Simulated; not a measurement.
## Molecular dynamics of ClF2HSi

Input:

```yaml
crystal:
  periodic: [false, false, false]
  atoms:
    - { symbol: Si, position_ang: [-0.007173, -0.013004, 0.018315] }
    - { symbol: Cl, position_ang: [0.007617, 0.013037, 2.048989] }
    - { symbol: F, position_ang: [1.490278, 0.014056, -0.501052] }
    - { symbol: F, position_ang: [-0.732381, 1.297312, -0.501292] }
    - { symbol: H, position_ang: [-0.695541, -1.205401, -0.480159] }
basis:
  gaussian: { orbitals: "6-31G*" }
hamiltonian:
  xc: cam_b3lyp
  dispersion: d4
md:
  timestep: 1.0
  n_steps: 150
  ensemble: nve_milne
  temperature: 1500.0
  initial_velocities: maxwell_boltzmann
  seed: 689615
```

Launched with:

```bash
$ dft run input.yaml --threads 2 --pin off --max-ram 3072MiB --backend cpu --events-out ev --progress --plain --runs-dir out
```

It starts from a relaxed structure.

Output, in part (step lines, the closing report, with atoms numbered from 0):

```
md step     0: t =     0.00 fs  T =  1500.0 K  F+E_penalty+E_count = -25853.31579822 eV  E_kin = 0.581670 eV  conserved = -25852.73412823 eV  (25 SCF iters)
[... lines left out ...]
Total energy: -25853.12968404 eV, -950.0849920078 hartree
Atom 0 at    -0.013201     0.008022     0.038036 Å, force     0.916936    -0.996084    -1.618525 eV/Å
Atom 1 at    -0.000010    -0.006584     2.091714 Å, force     0.018047     0.102254    -0.678757 eV/Å
Atom 2 at     1.527190     0.019041    -0.551736 Å, force    -1.901211     0.073121     0.993464 eV/Å
Atom 3 at    -0.744151     1.298941    -0.554867 Å, force     0.292783    -0.251443     0.497045 eV/Å
Atom 4 at    -0.733209    -1.225828    -0.567181 Å, force     0.673444     1.072152     0.806773 eV/Å
Dipole moment:    -0.157609    -0.187983    -0.012268 e Å
```

The steps, from the saved trajectory:

```json
{"time (fs)": "0", "T (K)": "1500", "potential energy less start (eV)": "0.000", "conserved less start (meV/atom)": "0.00"}
{"time (fs)": "5", "T (K)": "485", "potential energy less start (eV)": "0.394", "conserved less start (meV/atom)": "0.02"}
{"time (fs)": "10", "T (K)": "478", "potential energy less start (eV)": "0.396", "conserved less start (meV/atom)": "-0.08"}
{"time (fs)": "15", "T (K)": "1110", "potential energy less start (eV)": "0.154", "conserved less start (meV/atom)": "0.57"}
{"time (fs)": "20", "T (K)": "748", "potential energy less start (eV)": "0.291", "conserved less start (meV/atom)": "-0.07"}
{"time (fs)": "25", "T (K)": "233", "potential energy less start (eV)": "0.491", "conserved less start (meV/atom)": "-0.08"}
{"time (fs)": "30", "T (K)": "815", "potential energy less start (eV)": "0.266", "conserved less start (meV/atom)": "0.14"}
{"time (fs)": "35", "T (K)": "899", "potential energy less start (eV)": "0.231", "conserved less start (meV/atom)": "-0.44"}
{"time (fs)": "40", "T (K)": "237", "potential energy less start (eV)": "0.489", "conserved less start (meV/atom)": "-0.22"}
{"time (fs)": "45", "T (K)": "449", "potential energy less start (eV)": "0.406", "conserved less start (meV/atom)": "-0.43"}
{"time (fs)": "50", "T (K)": "982", "potential energy less start (eV)": "0.198", "conserved less start (meV/atom)": "-0.59"}
{"time (fs)": "55", "T (K)": "707", "potential energy less start (eV)": "0.306", "conserved less start (meV/atom)": "-0.25"}
{"time (fs)": "60", "T (K)": "408", "potential energy less start (eV)": "0.421", "conserved less start (meV/atom)": "-0.42"}
{"time (fs)": "65", "T (K)": "1130", "potential energy less start (eV)": "0.142", "conserved less start (meV/atom)": "-0.21"}
{"time (fs)": "70", "T (K)": "928", "potential energy less start (eV)": "0.222", "conserved less start (meV/atom)": "-0.02"}
{"time (fs)": "75", "T (K)": "367", "potential energy less start (eV)": "0.439", "conserved less start (meV/atom)": "-0.11"}
{"time (fs)": "80", "T (K)": "1110", "potential energy less start (eV)": "0.152", "conserved less start (meV/atom)": "0.10"}
{"time (fs)": "85", "T (K)": "1128", "potential energy less start (eV)": "0.145", "conserved less start (meV/atom)": "0.15"}
{"time (fs)": "90", "T (K)": "415", "potential energy less start (eV)": "0.421", "conserved less start (meV/atom)": "-0.01"}
{"time (fs)": "95", "T (K)": "970", "potential energy less start (eV)": "0.205", "conserved less start (meV/atom)": "-0.10"}
{"time (fs)": "100", "T (K)": "1106", "potential energy less start (eV)": "0.156", "conserved less start (meV/atom)": "0.62"}
{"time (fs)": "105", "T (K)": "272", "potential energy less start (eV)": "0.477", "conserved less start (meV/atom)": "0.07"}
{"time (fs)": "110", "T (K)": "704", "potential energy less start (eV)": "0.308", "conserved less start (meV/atom)": "-0.22"}
{"time (fs)": "115", "T (K)": "1049", "potential energy less start (eV)": "0.180", "conserved less start (meV/atom)": "0.92"}
{"time (fs)": "120", "T (K)": "414", "potential energy less start (eV)": "0.421", "conserved less start (meV/atom)": "0.02"}
{"time (fs)": "125", "T (K)": "412", "potential energy less start (eV)": "0.422", "conserved less start (meV/atom)": "-0.07"}
{"time (fs)": "130", "T (K)": "1032", "potential energy less start (eV)": "0.184", "conserved less start (meV/atom)": "0.49"}
{"time (fs)": "135", "T (K)": "764", "potential energy less start (eV)": "0.284", "conserved less start (meV/atom)": "-0.36"}
{"time (fs)": "140", "T (K)": "365", "potential energy less start (eV)": "0.439", "conserved less start (meV/atom)": "-0.31"}
{"time (fs)": "145", "T (K)": "921", "potential energy less start (eV)": "0.224", "conserved less start (meV/atom)": "-0.12"}
{"time (fs)": "150", "T (K)": "1013", "potential energy less start (eV)": "0.186", "conserved less start (meV/atom)": "-0.54"}
```

The run went to its last step. The conserved energy stayed within 1.1 meV per atom of its start (net change -0.54 meV per atom), so the integration is sound. Over the second half the temperature averaged 0.50 of the 1500 K drawn at the start: a run that starts near a minimum puts about half its kinetic energy into the potential. A run of 0.15 ps of so small a system gives no equilibrium averages.

The same pairs are bonded in the first frame and the last. Pairs count as bonded within 1.25 times the sum of covalent radii (0.12 Å more for H–H).

Last frame:

```xyz
5
Properties=species:S:1:pos:R:3
Si -0.013 0.008 0.038
Cl 0.000 -0.007 2.092
F 1.527 0.019 -0.552
F -0.744 1.299 -0.555
H -0.733 -1.226 -0.567
```

The run took 3.6 min on 2 threads of Arm Neoverse V1, on a shared host, peak memory 0.14 GiB.
